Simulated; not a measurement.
nitrogen atom (N), quartet; CCSD/def2-SV(P).

Starting point, a job that works:

Input for the program:
Input:
```yaml
crystal:
  periodic: [false, false, false]
  atoms:
    - {symbol: N, position_ang: [0.00000000, 0.00000000, 0.00000000]}
basis:
  gaussian:
    orbitals: def2-SV_P_.json
magnetization: {spin_polarized: true, initial_magnetization: 3}
correlation: {method: ccsd}
```
The basis file holds def2-SV(P) in the JSON format of the Basis Set Exchange.

It converges to -54.42100 Eh.

Edit:
```diff
     orbitals: def2-SV_P_.json
+total_charge: 1
 magnetization: {spin_polarized: true, initial_magnetization: 3}
```

### Question
What happens when this is run?

### Answer
The charge was typed as 1. The program stops before any SCF cycle: `Error: a molecule whose nuclei and cores have a total charge of 7 cannot have a net charge of 1 together with 3 unpaired electrons`.

Edit:
```diff
   gaussian:
-    orbitals: def2-SV_P_.json
+  orbitals: def2-SV_P_.json
 magnetization: {spin_polarized: true, initial_magnetization: 3}
```

### Question
What does the program do after this edit?

### Answer
The block under gaussian lost its indent. The program stops before any SCF cycle: `Error: YAML parse error: error: line 6 column 11: 'gaussian:' is empty; name the basis at 'orbitals', or remove the key`.

Edit:
```diff
 crystal:
-  periodic: [false, false, false]
+  periodic: [true, true, true]
   atoms:
```

### Question
Predict the outcome of the edited job.

### Answer
periodic was left true beside a Gaussian basis. The program stops before any SCF cycle: `Error: YAML parse error: error: line 2 column 3: crystal: missing field 'lattice' (a structure is typed as 'lattice' and 'atoms', a molecule's as 'atoms' in Å alone, or read from a run's directory, 'checkpoint')`.
